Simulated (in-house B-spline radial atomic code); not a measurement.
**Cm VI (Cm5+): [Rn] 5f5**

Computed with an all-electron radial atomic-structure program (B-spline basis): Dirac-Kohn-Sham HSE06, spherical fractional occupations, Fermi nucleus of rms radius 5.81532 fm.

Effective charges: Z_r = [3n² - l(l+1)]/(2<r>) from the radius, Z_e = n√(-2ε) from the energy, and Slater's rules. Values are occupation-weighted means over j. An effective charge above Z reflects the relativistic contraction of the inner shells.

```
shell  electrons   ε (eV)  <r> (bohr)     Z_r    Z_e  Slater
   1s          2  -128630     0.01281  117.11  97.23   95.70
   2s          2   -24522      0.0529  113.43  84.91   91.85
   2p          6   -20538     0.04975  100.51  77.70   91.85
   3s          2  -6345.5      0.1379   97.87  64.79   84.75
   3p          6    -5227      0.1421   87.96  58.80   84.75
   3d         10  -4125.4      0.1312   80.04  52.24   74.85
   4s          2  -1716.4      0.2986   80.37  44.93   68.25
   4p          6  -1344.2      0.3209   71.68  39.76   68.25
   4d         10  -934.86      0.3349   62.70  33.16   56.85
   4f         14  -538.45      0.3277   54.92  25.16   45.45
   5s          2   -441.1      0.6144   61.03  28.47   38.35
   5p          6  -320.85      0.6869   53.14  24.28   38.35
   5d         10  -183.89      0.8003   43.11  18.38   24.85
   6s          2  -113.05       1.309   41.26  17.30   14.00
   6p          6  -80.494       1.548   34.23  14.59   14.00
   5f          5  -61.724       1.113   28.29  10.65   16.60
```

The least bound orbital is 5f7/2 at -61.04 eV, while the most diffuse is 6p3/2 (<r> = 1.611 bohr against 1.123 bohr): energy order and size order differ.

Spin-orbit splittings of the orbital energies (j = l + 1/2 above j = l - 1/2 when positive): 2p 4740 eV, 3p 1107 eV, 3d 218.6 eV, 4p 295.7 eV, 4d 53.69 eV, 4f 14.45 eV, 5p 73.76 eV, 5d 11.21 eV, 6p 14.32 eV, 5f 1.59 eV.

For the 1s electron the small component carries 14.1 % of the norm, the zero-frequency Breit interaction raises the level by 594.2 eV, self-energy by 417.6 eV, and vacuum polarisation lowers it by 111.1 eV.

The density falls to 0.001 bohr⁻³ at 3.172 bohr; Σ<r²> = 42.855 bohr² gives, by the non-relativistic formula and without the paramagnetism of open shells, a Langevin diamagnetic susceptibility of -33.94×10⁻⁶ cm³/mol.

Caution: exact exchange at fractional occupations of open shells leaves self-interaction of up to several eV.

Time and hardware: the calculation behind this took 8.2 s of wall time on one thread (processor not recorded).
